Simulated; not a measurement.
Q: Coulomb parameter of the 4d shell of the rhodium ion Rh+ in the model configuration [Kr] 4d7 5s1, as a second difference U = [E(n + 0.5) + E(n - 0.5) - 2 E(n)] / (0.5)^2 with all orbitals relaxed. "Bare": the charge of the atom changes with n. "Screened": the 5s shell takes up the change at fixed total charge, which measures U(4d,4d) + U(5s,5s) - 2 U(4d,5s). Calculated with a radial shooting solver on a logarithmic mesh with Libxc functionals: Dirac Kohn-Sham, PBE, spin-unpolarised, spherical densities, finite nucleus; open shells are shared between the two j in proportion to 2j + 1; Fermi nuclear charge, rms radius 4.4945 fm. Estimate both.

A: U(bare) = 11.802 eV, U(screened by 5s) = 1.877 eV.

Timing: 5 timed runs behind this needed 0.11 to 0.12 s of wall time each (median 0.11 s), on one thread (processor not recorded).
